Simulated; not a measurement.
Md57+, configuration [Kr] 4d8. All-electron calculation, scalar-relativistic Kohn-Sham, SCAN, spin-polarised, spherical densities, finite nucleus; open shells are filled with parallel spins first (spin-orbit coupling, left out, can overturn this in heavy ions); meta-GGA in the generalised Kohn-Sham scheme; Fermi nuclear charge, rms radius 5.89 fm (estimated from 0.836 A^(1/3) + 0.57 fm). Program: a radial shooting solver on a logarithmic mesh with Libxc functionals. Some entries of the table are withheld. Estimate them.

orbital  occ.  eigenvalue (Ry)  <r^2> (bohr^2)  <r> (bohr)
1s up       1        -10983.88       0.0001987     0.01181
1s down     1        -10983.86       0.0001987     0.01181
2s up       1        -2316.774        0.002927     0.04947
2s down     1        -2316.605        0.002927     0.04947
2p up       3        -1898.317        0.002772     0.04749
2p down     3        -1898.135        0.002772     0.04748
3s up       1        -766.1330         0.01849      0.1270
3s down     1        -766.0056         0.01849      0.1270
3p up       3        -651.1128         0.02052      0.1330
3p down     3        -650.9694         0.02051      0.1329
3d up       5              (1)         0.01715      0.1214
3d down     5              (2)         0.01714      0.1214
4s up       1        -345.8658             (3)      0.2584
4s down     1        -345.1413             (4)      0.2584
4p up       3        -304.6855             (5)      0.2754
4p down     3        -303.9869             (6)      0.2756
4d up       5        -271.1873         0.08660      0.2751
4d down     3        -270.4923         0.08668      0.2752

Answer. 
(1) 3d up eigenvalue (Ry): -567.0942
(2) 3d down eigenvalue (Ry): -566.8765
(3) 4s up <r^2> (bohr^2): 0.07516
(4) 4s down <r^2> (bohr^2): 0.07520
(5) 4p up <r^2> (bohr^2): 0.08594
(6) 4p down <r^2> (bohr^2): 0.08603

Cost: the run behind this took 0.19 s of wall time on one thread (processor not recorded).
